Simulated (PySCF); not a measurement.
**Astatine: highly charged ions in a basis for the neutral atom**

At¹⁶⁺ [Xe] 4f14 5d1, At¹⁷⁺ [Xe] 4f14. Calculation: PySCF 2.14, in def2-SVP with the def2 core potential (60 electrons) (4s4p2d, 26 functions); a scalar-relativistic core potential. No spin-orbit coupling, so a gap to NIST mixes the basis error with missing relativistic terms.

Changed run: basis of the neutral atom used for a highly charged ion. This setting is unsound on purpose.

| species | method | sound run (hartree) | changed run (hartree) | converged |
| --- | --- | --- | --- | --- |
| At¹⁶⁺ | UHF | not run | -178.14462 | yes |
| At¹⁶⁺ | M06-2X | not run | -178.45654 | yes |
| At¹⁶⁺ | PBE0 | not run | -178.57315 | yes |
| At¹⁷⁺ | UHF | not run | -166.10408 | yes |
| At¹⁷⁺ | M06-2X | not run | -166.37372 | yes |
| At¹⁷⁺ | PBE0 | not run | -166.48378 | yes |

Ionisation energy of At¹⁶⁺:

```json
{"method": "UHF", "changed run (eV)": "327.64", "NIST (eV)": "335 ± 3"}
{"method": "M06-2X", "changed run (eV)": "328.79", "NIST (eV)": "335 ± 3"}
{"method": "PBE0", "changed run (eV)": "328.97", "NIST (eV)": "335 ± 3"}
```

The contracted functions were made for the neutral atom and can be too rigid for a highly charged ion.

Run times: 16 of the runs behind this (PySCF) needed 0.01 to 1.2 s of wall time each (median 0.26 s), on one thread of Arm Neoverse N1. The hosts were shared with other jobs. Work shared with other runs, such as the integrals, isn't counted.
